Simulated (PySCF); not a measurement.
**Identify the compound**

Molecular formula: C6H12O. Simulated spectra:

$^{1}$H NMR (400 MHz, computed): δ 3.59 (s, 3H), 1.86 (s, 3H), 1.84 (s, 3H), 1.68 (s, 3H).

$^{13}$C{$^{1}$H} NMR (computed): δ 154.3 (C), 120.3 (C), 57.6 (CH3), 20.3 (CH3), 20.2 (CH3), 15.9 (CH3).

- geometry from GFN2-xTB
- NMR shieldings at PBE0/pcSseg-1/GIAO
- code: PySCF
- averaged over atoms made equivalent by symmetry, fast rotation or ring inversion, a single conformation, no relativistic terms, no solvent

Chemical shifts δ = σref − σ; TMS for $^{1}$H and $^{13}$C, all at this level.

Problem. Which of these isomers gave the spectra?
A. C/C=C(\C)COC
B. COC(C)=C(C)C
C. OC1CCCCC1
D. CC1CCOCC1
E. C=C(OC)C(C)C
F. C[C@H]1CCCOC1

Solution. B. 

1. The formula gives 1 degree of unsaturation (no ring in the answer).
2. 6 carbon signals for 6 carbons: no two carbons are equivalent.
3. Carbon types of the structure: 2 × C, 4 × CH3, which accounts for all hydrogens.
4. δC 154.3: alkene carbon bearing oxygen; an sp2 carbon further deshielded by the attached heteroatom.
5. δC 120.3: β carbon of an enol-ether or enamine type C=C.
6. δC 57.6: methyl carbon bonded to O; deshielded by the electronegative neighbour.
7. δC 20.3, 20.2, 15.9: allylic methyl carbon; saturated and bonded to C and H only.
8. δH 1.86, 1.84, 1.68: hydrogen on an allylic methyl carbon; allylic position.

The others: CC1CCOCC1 would give 4 carbon signals, not 6; C=C(OC)C(C)C would give 5 carbon signals, not 6; C/C=C(\C)COC would give 5 signals for carbon-bound and other non-exchanging H, not 4; OC1CCCCC1 would give 4 carbon signals, not 6; C[C@H]1CCCOC1 would give 10 signals for carbon-bound and other non-exchanging H, not 4.

Shifts are as computed. Against solution values, carbons near 30 ppm lie about +3 ppm off and those near 130 ppm about +5 ppm. Of 1211 compounds with measured shifts, 218 miss one by over three times the rms of a fit or turn the order of signals round; such compounds aren't used in these exercises. No couplings were computed; multiplicities are counted from neighbouring protons, with m where these are inequivalent, close in shift, in a saturated or five-membered ring or joined by F or P, and br s for small geminal =CH2 splittings.

Cost: 6 timed runs behind this (PBE0/pcSseg-1 NMR shielding; inputs of 19 atoms) needed 19 to 93 s of wall time each (median 27 s), on one thread of Arm Neoverse V2 (where recorded). Some hosts were shared, so the times are rough.
